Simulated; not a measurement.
`[CH3][GeH2][BH][AlH2]` + `CO[SiH2][SeH]` → `[CH3][GeH2][SeH]` + `CO[SiH2][BH][AlH2]`  (redistribution)

Program: an electronic-structure code. Geometries: PBE0-D4/def2-TZVP. ΔE: electronic, gas phase. CCSD(T)/CBS is the MP2 limit (def2-TZVPP, def2-QZVPP) plus CCSD(T) − MP2 in def2-TZVPP, frozen cores. Functionals use def2-TZVPP. For Ge, Se outer-core shells are correlated without core-valence functions, which leaves a few kJ/mol of doubt a bond. Scalar relativity is left out up to krypton. Each species was taken in one conformer, which may not be the lowest.

`[CH3][GeH2][BH][AlH2]`:

Cartesian coordinates in Å:
```
C -0.271 -0.556 -2.275
Ge 0.649 -0.047 -0.620
B -0.447 -0.316 1.108
Al -0.226 0.904 2.807
H -0.620 -1.587 -2.204
H 0.404 -0.468 -3.127
H -1.132 0.092 -2.444
H 1.203 1.388 -0.776
H 1.888 -0.961 -0.432
H -1.194 -1.256 1.073
H -1.148 2.192 2.989
H 0.895 0.612 3.901
```

`CO[SiH2][SeH]`:

```xyz
10

C     1.575   -0.633   -0.070
O     0.307   -0.443    0.519
Si   -0.965    0.174   -0.310
Se   -2.670    0.610    1.109
H     1.556   -1.453   -0.797
H     1.926    0.274   -0.576
H     2.282   -0.886    0.721
H    -0.528    1.406   -1.019
H    -1.514   -0.802   -1.287
H    -1.971    1.753    1.710
```

`[CH3][GeH2][SeH]`:

Z-matrix (Å, degrees):
```
C
Ge 1 1.949
H 1 1.090 2 109.8
H 1 1.090 2 110.1 3 -119.8
H 1 1.092 2 110.1 3 120.3
Se 2 2.363 1 110.8 3 57.9
H 2 1.540 1 111.0 3 179.5
H 2 1.538 1 111.8 3 -57.5
H 6 1.469 2 92.9 1 63.8
```

`CO[SiH2][BH][AlH2]`:

Cartesian coordinates in Å:
```
C -2.341 0.673 -0.853
O -1.767 -0.594 -0.643
Si -0.449 -0.816 0.324
B 1.208 0.213 -0.112
Al 3.092 -0.215 0.733
H -3.136 0.571 -1.594
H -2.777 1.073 0.070
H -1.606 1.394 -1.231
H -0.758 -0.395 1.734
H -0.221 -2.285 0.320
H 1.119 1.155 -0.854
H 4.106 -1.181 -0.026
H 3.531 0.406 2.132
```

```csv
level,ΔE (kcal/mol),difference from CCSD(T)/CBS
PBE-D4,2.0,-1.9
r2SCAN-D4,2.5,-1.4
PBE0-D4,2.2,-1.7
PBE,2.1,-1.8
r2SCAN,2.6,-1.3
SCS-MP2/def2-TZVPP,3.2,-0.7
CCSD/def2-TZVPP,2.9,-1.0
CCSD(T)/def2-TZVPP,3.0,-0.9
HF/CBS(def2),1.7,-2.2
MP2/CBS(def2),4.6,0.7
CCSD(T)/CBS,3.9,0
```

Largest T1 diagnostic among the species: 0.013.

In def2-TZVPP, CCSD(T) changes the Hartree–Fock value by +1.3 kcal/mol (the triples alone add +0.1 kcal/mol) and MP2 changes it by +2.0 kcal/mol.

CCSD(T)/CBS has its own doubt, a few kJ/mol and more with outer-core shells, so smaller differences from it don't rank the levels.

Wall-clock times of runs on species here (9 to 13 atoms): PBE-D4/def2-TZVPP single point (4 runs), 1.2 to 3.4 s each; PBE0-D4/def2-TZVPP single point (4 runs), 1.6 to 4.4 s each; r2SCAN-D4/def2-TZVPP single point (4 runs), 2.1 to 7 s each; PBE0-D4/def2-TZVP relaxation (4 runs), 8 s to 1.8 min each; PBE0-D4/def2-TZVP vibrational analysis (2 runs), 64 s to 2.2 min each; CCSD(T)/def2-TZVPP single point (4 runs), 48 s to 3.9 min each. They ran on 4 threads of Arm Neoverse V1 (where recorded). Some hosts were shared, so the times are rough. The program was a development build.
